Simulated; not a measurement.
Bh II, 106 electrons, occupied as [Rn] 5f14 6d4 7s2.

All-electron calculation, Dirac Kohn-Sham, PBE, spin-unpolarised, spherical densities, point nucleus; open shells fill j = l - 1/2 first. Program: a radial shooting solver on a logarithmic mesh with Libxc functionals.

Energy parts (eV):
part                       energy
total                 -1139752.64
kinetic                1575178.29
electron-nucleus      -3108848.65
Hartree                 411391.61
exchange-correlation    -17473.88

Orbitals (lengths in bohr, moments of r in powers of bohr):
orbital  occ.  eigenvalue (eV)       <r^4>
1s1/2       2        -170174.7   8.184e-08
2s1/2       2        -33826.94  0.00001016
2p1/2       2        -32725.62   5.511e-06
2p3/2       4        -24305.11  0.00001446
3s1/2       2        -8940.203   0.0003646
3p1/2       2        -8449.582   0.0003008
3p3/2       4        -6433.972   0.0006036
3d3/2       4        -5725.080   0.0003671
3d5/2       6        -5362.943   0.0004403
4s1/2       2        -2485.996    0.006942
4p1/2       2        -2257.638    0.006828
4p3/2       4        -1694.149     0.01250
4d3/2       4        -1354.333     0.01208
4d5/2       6        -1259.511     0.01404
4f5/2       6        -812.3233     0.01204
4f7/2       8        -784.9925     0.01292
5s1/2       2        -615.6762      0.1055
5p1/2       2        -518.2393      0.1188
5p3/2       4        -363.4140      0.2192
5d3/2       4        -225.9779      0.3092
5d5/2       6        -203.6634      0.3655
5f5/2       6         -46.3100       1.152
5f7/2       8         -42.2321       1.301
6s1/2       2        -105.9902       2.171
6p1/2       2         -74.1700       3.180
6p3/2       4         -46.3907       7.271
6d3/2       4         -13.5269       37.88
6d5/2       0         -11.7281       51.67
7s1/2       2         -14.7074       101.9

The highest occupied level is 6d3/2 at -13.527 eV. Summed over all electrons, <r^2> = 71.43 bohr^2, which gives a Langevin (diamagnetic) susceptibility term of -56.6 x 10^-6 cm^3/mol. The density falls to 0.001 e/bohr^3 at r = 4.36 bohr. For comparison, the ionisation energy in NIST's Atomic Spectra Database is 17.5 eV (semi-empirical). In exact Kohn-Sham theory the highest level is minus the ionisation energy, but local and semilocal functionals leave it too shallow, through self-interaction and a potential that decays too fast; potentials with the right tail come closer.

Beside tabulated values, note that spin-unpolarised runs miss the spin-polarisation part of the exchange energy of open shells.

Cost: the calculation behind this took 0.31 s on one thread (processor not recorded).
